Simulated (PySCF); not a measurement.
## Computed vibrations of [Gd(Cp)]2+

[Gd(Cp)]2+ (singlet in the valence; each metal's 4f electrons, 7 of them, lie in its core potential, out of spins and levels). PySCF 2.14.0, RKS PBE0, Gd lcecp-1-SVP with ECP53, C def2-SVP, H def2-SVP; non-relativistic Hamiltonian with scalar-relativistic core potentials where named; density fitting; no spin-orbit coupling. Central differences of gradients.

```xyz
11

Gd    0.0000    0.0000   -0.6502
C     1.2103    0.0000    1.5751
C     0.3740    1.1511    1.5751
C    -0.9792    0.7114    1.5751
C    -0.9792   -0.7114    1.5751
C     0.3740   -1.1511    1.5751
H     2.3048    0.0000    1.6215
H     0.7122    2.1920    1.6215
H    -1.8646    1.3547    1.6215
H    -1.8646   -1.3547    1.6215
H     0.7122   -2.1920    1.6215
```

Run from Python with OMP_NUM_THREADS=2. Where DIIS fails, smearing, a level shift and second-order steps follow.
It took 75 s on 2 threads of Intel(R) Xeon(R) 6975P-C (Granite Rapids), on a shared host.

Q: What are the harmonic wavenumbers and infrared intensities?

A: Modes are labelled in C5v; negative numbers are unstable modes, those under 60 cm⁻¹ near the noise; a finer grid moves soft modes by up to 10 cm⁻¹.
```csv
cm⁻¹,km/mol,symmetry
276,1.2,e1
276,1.2,e1
329,2.9,a1
572,0.0,e2
572,0.0,e2
844,0.0,e2
844,0.0,e2
873,123.9,a1
896,6.6,e1
896,6.6,e1
960,0.0,e2
960,0.0,e2
1035,18.9,e1
1035,18.9,e1
1082,0.0,e2
1082,0.0,e2
1152,5.7,a1
1272,0.0,a2
1427,0.0,e2
1427,0.0,e2
1472,24.4,e1
1472,24.4,e1
3213,0.0,e2
3213,0.0,e2
3223,89.8,e1
3223,89.8,e1
3233,11.2,a1
```

Q: Is this a minimum?

A: Yes. Ideal gas at 298.15 K and 1 bar: S = 324.1 J/(mol K), Cp = 86.9 J/(mol K), H − H(0 K) = 15.7 kJ/mol (rigid rotor, harmonic modes, spin degeneracy alone, that of the 4f electrons in the core included).

An lcecp potential fixes the number of 4f electrons, so in runs with it no electron can move into or out of that shell.
